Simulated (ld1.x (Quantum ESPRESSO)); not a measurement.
**praseodymium: ultrasoft pseudisation with PBE, scalar-relativistic reference atom.**

Pr, ultrasoft, made with ld1.x (Quantum ESPRESSO) 7.5 (PBE, scalar-relativistic). Core [Kr] 4d10 4f2, reference 5s2 5p6 5d1 6s1.5 6p0.5. Waves: 5s (bound): rcut 1.90, rcutus 2.05 bohr; 6s (bound): rcut 1.90, rcutus 2.05 bohr; 5p (bound): rcut 2.25, rcutus 2.65 bohr; 6p (bound): rcut 2.25, rcutus 2.65 bohr; 5d (bound): rcut 2.55, rcutus 2.95 bohr; 5d channel at 5.05 Ry: rcut 2.55, rcutus 2.95 bohr. Local part: all-electron potential smoothed inside 2.40 bohr (lloc = -2). Core correction: none. Augmentation charge: built from norm-conserving waves at rcut, not smoothed further.

All-electron outer shells of the reference configuration (PBE, scalar-relativistic, ld1.x):

```json
{"shell": "4d", "level (eV)": "-117.47", "outermost node (bohr)": "0.30", "outermost maximum (bohr)": "0.64"}
{"shell": "5s", "level (eV)": "-42.76", "outermost node (bohr)": "0.73", "outermost maximum (bohr)": "1.33"}
{"shell": "5p", "level (eV)": "-24.56", "outermost node (bohr)": "0.79", "outermost maximum (bohr)": "1.51"}
{"shell": "4f", "level (eV)": "-6.81", "outermost node (bohr)": "–", "outermost maximum (bohr)": "0.68"}
{"shell": "6s", "level (eV)": "-4.14", "outermost node (bohr)": "1.77", "outermost maximum (bohr)": "3.66"}
{"shell": "5d", "level (eV)": "-3.47", "outermost node (bohr)": "0.90", "outermost maximum (bohr)": "2.11"}
{"shell": "6p", "level (eV)": "-1.62", "outermost node (bohr)": "2.10", "outermost maximum (bohr)": "4.76"}
```

(1) Is the overlap operator S = 1 + Σ q|β⟩⟨β| positive definite (Bessel basis up to 400 Ry)?

## Answers

(1) No: its lowest eigenvalue is -0.737, in the d channel, so the generalised eigenproblem breaks down once the basis is large enough.

Its largest configuration-test error is -210 meV (5s2 5p6 5d1 6s2 6p0). Test run stopped at test 2 of 7 (negative rho).

A Bessel basis up to 400 Ry misses an occupied level by 0.55 Ry, so cutoffs and ghosts were not judged. Its overlap operator is not positive definite in a basis up to 400 Ry (lowest eigenvalue d -0.74), so the file is unfit for use: the generalised eigenproblem breaks down once the basis is large enough, and its test numbers describe a broken file. The potential misses its own reference levels by up to 1.4 eV, so it is not fit for use.

Run time: the run behind this took 1.8 s of wall time on one thread (processor not recorded).
